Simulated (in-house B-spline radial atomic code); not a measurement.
## How G0W0 and RPA depend on the start: neutral americium

Configuration [Rn] 5f7 7s2, highest spin. Computed with an all-electron radial atomic-structure program (B-spline basis): all electrons, scalar-relativistic (spin-free one-electron X2C), finite nucleus, each spin shell either full or empty, empty states to l = 9 with an (l + 1/2)⁻⁴ tail; G0W0 by contour deformation at full frequency.

Without the two-electron picture change, the correlation of inner shells comes somewhat too large for so heavy an element.

```json
{"start": "Hartree-Fock", "mean-field 7s down (eV)": "-4.961", "G0W0 (eV)": "-5.948", "QP weight": "0.939", "RPA correlation (Eh)": "-8.2585"}
{"start": "PBE", "mean-field 7s down (eV)": "-3.565", "G0W0 (eV)": "-5.942", "QP weight": "0.762", "RPA correlation (Eh)": "-8.8549"}
{"start": "PBE0", "mean-field 7s down (eV)": "-4.092", "G0W0 (eV)": "?", "QP weight": "?", "RPA correlation (Eh)": "?"}
{"start": "r2SCAN", "mean-field 7s down (eV)": "-3.599", "G0W0 (eV)": "-5.998", "QP weight": "0.838", "RPA correlation (Eh)": "-8.7493"}
{"start": "HSE06", "mean-field 7s down (eV)": "-3.784", "G0W0 (eV)": "-5.980", "QP weight": "0.820", "RPA correlation (Eh)": "-8.7046"}
{"start": "B3LYP (VWN-RPA)", "mean-field 7s down (eV)": "-4.069", "G0W0 (eV)": "-6.024", "QP weight": "0.856", "RPA correlation (Eh)": "-8.7206"}
{"start": "TPSS", "mean-field 7s down (eV)": "-3.502", "G0W0 (eV)": "-5.934", "QP weight": "0.755", "RPA correlation (Eh)": "-8.8312"}
{"start": "BHandHLYP", "mean-field 7s down (eV)": "-4.555", "G0W0 (eV)": "?", "QP weight": "?", "RPA correlation (Eh)": "?"}
{"start": "CAM-B3LYP", "mean-field 7s down (eV)": "-4.999", "G0W0 (eV)": "-6.025", "QP weight": "0.921", "RPA correlation (Eh)": "-8.6417"}
{"start": "LC-wPBE", "mean-field 7s down (eV)": "-5.702", "G0W0 (eV)": "-5.982", "QP weight": "0.943", "RPA correlation (Eh)": "-8.6349"}
{"start": "wB97X", "mean-field 7s down (eV)": "-5.844", "G0W0 (eV)": "-6.034", "QP weight": "0.943", "RPA correlation (Eh)": "-8.6033"}
{"start": "PBEsol", "mean-field 7s down (eV)": "-3.601", "G0W0 (eV)": "-5.963", "QP weight": "0.778", "RPA correlation (Eh)": "-8.8583"}
{"start": "r2SCAN0", "mean-field 7s down (eV)": "-4.116", "G0W0 (eV)": "-6.008", "QP weight": "0.885", "RPA correlation (Eh)": "-8.6147"}
```

Question: What G0W0 level, weight and RPA correlation energy follow from the PBE0 start?

Answer: G0W0 level -6.011 eV, weight 0.869, RPA correlation -8.6848 hartree.

Question: What G0W0 level, weight and RPA correlation energy follow from the BHandHLYP start?

Answer: G0W0 level -6.013 eV, weight 0.906, RPA correlation -8.5345 hartree.

Question: How much of the dependence on the start does G0W0 remove?

Answer: The mean-field levels span 2.34 eV and the G0W0 levels 0.0998 eV. Against 5.974 eV (NIST, measured) the G0W0 removal energies are off by -0.04 to +0.06 eV, with spin-orbit coupling, Breit and QED terms left out.

Timing: 13 timed runs behind this took 34 to 49 s of wall time each (median 42 s), on one thread (processor not recorded).
